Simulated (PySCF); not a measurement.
Sn(CF3)(Me)3, SMILES [CH3][Sn]([CH3])([CH3])[C](F)(F)F at its GFN2-xTB optimised geometry (Å):

```
17

C      1.8989    -0.1042     0.0000
Sn    -0.2974    -0.1042     0.0000
C     -1.1966     1.8997     0.0000
C     -1.1962    -1.4939     1.4439
C     -0.8613    -0.9737    -2.0436
F     -2.1904    -0.9635    -2.2747
F     -0.3084    -0.3029    -3.0753
F     -0.4760    -2.2574    -2.1971
H      2.2674     0.4934    -0.8270
H      2.2678     0.3119     0.9306
H      2.2687    -1.1184    -0.1063
H     -0.7736     2.4948    -0.8024
H     -2.2687     1.8224    -0.1466
H     -1.0023     2.3914     0.9464
H     -0.9569    -1.1820     2.4542
H     -0.8112    -2.4948     1.2805
H     -2.2741    -1.5072     1.3227
```

Computed with PBE0/def2-SVP, def2 effective core potentials past Kr run with PySCF. The core electrons that the potentials of Sn replace are not part of the density. Cells within 0.4 Å of a nucleus heavier than hydrogen are left out (blank, or x).

Map of the Laplacian of the electron density (e/bohr⁵), clipped to [-1.50, 1.50] on the plane z = 0.0 Å:

```
|555555555555555555555555555|
|555555555555555555555555555|
|555555555555555555555555555|
|555555555555555555555555555|
|555555555555555555555555555|
|555555555555555555555555555|
|555555555545555555555555555|
|555555433xx4555555555555555|
|555555312xx4555555555555555|
|555555554434555555555555555|
|555555555544555555555555555|
|555555555558996555555555555|
|555555555599099555545555555|
|555555555590xx9643xx5555555|
|555555555590xx9643xx4555555|
|555555555579999555423555555|
|555555555556765555512555555|
|555555555555555555544555555|
|555555555555555555555555555|
|555555555555555555555555555|
|555555555555555555555555555|
|555555555555555555555555555|
|555555555555555555555555555|
|555555555555555555555555555|
|555555555555555555555555555|
|555555555555555555555555555|
|555555555555555555555555555|
```
Scale: ten equal steps from -1.50 (start of '0') to 1.50 (end of '9'), in the order '0123456789'; x runs from -4.50 to 4.50, y from -4.50 (bottom) to 4.50 (top).
